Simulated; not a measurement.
All-electron atom: Sc2+ in [Ar] 3d1. Method: Dirac Kohn-Sham, RPBE, spin-unpolarised, spherical densities, finite nucleus; open shells fill j = l - 1/2 first; Fermi nuclear charge, rms radius 3.5459 fm; computed with a radial shooting solver on a logarithmic mesh with Libxc functionals.

Normalised radial functions P(r) = r R(r) (large component), r in bohr:

r,2s1/2,3p1/2
0.008942,0.4162,0.0083
0.01164,0.5088,0.0133
0.01516,0.6099,0.0214
0.01974,0.7121,0.0341
0.02571,0.8014,0.0536
0.03347,0.8556,0.0829
0.04394,0.8417,0.1271
0.05721,0.7212,0.1867
0.0745,0.4587,0.2636
0.097,0.0374,0.3531
0.1263,-0.5156,0.4408
0.1645,-1.1088,0.4990
0.2142,-1.5886,0.4862
0.2789,-1.7903,0.3588
0.3631,-1.6312,0.0948
0.4728,-1.1865,-0.2772
0.6157,-0.6671,-0.6652
0.8017,-0.2768,-0.9392
1.044,-0.0787,-0.9902
1.359,-0.0139,-0.8155
1.77,-0.0014,-0.5245
2.305,-0.0001,-0.2578
3.001,0.0000,-0.0931
3.908,0.0000,-0.0224
5.089,0.0000,-0.0031
6.626,0.0000,-0.0002
8.628,0.0000,0.0000

2s1/2: eigenvalue -489.85 eV, 1 radial node at r = 0.0989 bohr, <r> = 0.343 bohr, 90 % of the charge inside 0.534 bohr. 3p1/2: eigenvalue -49.286 eV, 1 radial node at r = 0.391 bohr, <r> = 1.16 bohr, 90 % of the charge inside 1.78 bohr.

Cost: the calculation behind this took 0.1 s (wall time) on one thread (processor not recorded).
